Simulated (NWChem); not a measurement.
```
          SMILES           formula       geometry optimised at
-  -------------  ----------------  --------------------------
A  NB1C=N[C@H]1F          C2H4BFN2  B3LYP/6-31G* (spherical d)
B    [F][Sr][Cl]             SrClF               PBE0/def2-SVP
C  CC(F)=C(Cl)Cl          C3H3Cl2F               PBE0/def2-SVP
D  [SiH3][Pb][I]  PbSiH3I, singlet         PBE-D3(BJ)/def2-SVP
```

Question: Rank by vertical ionisation energy (ΔSCF), lowest first, as NWChem gives it at PBE/def2-SVP; def2 core potentials past Kr. Flexible species stand in one conformer each, which need not be the lowest.

Answer: D (7.96 eV), C (8.72 eV), A (9.03 eV), B (9.65 eV)
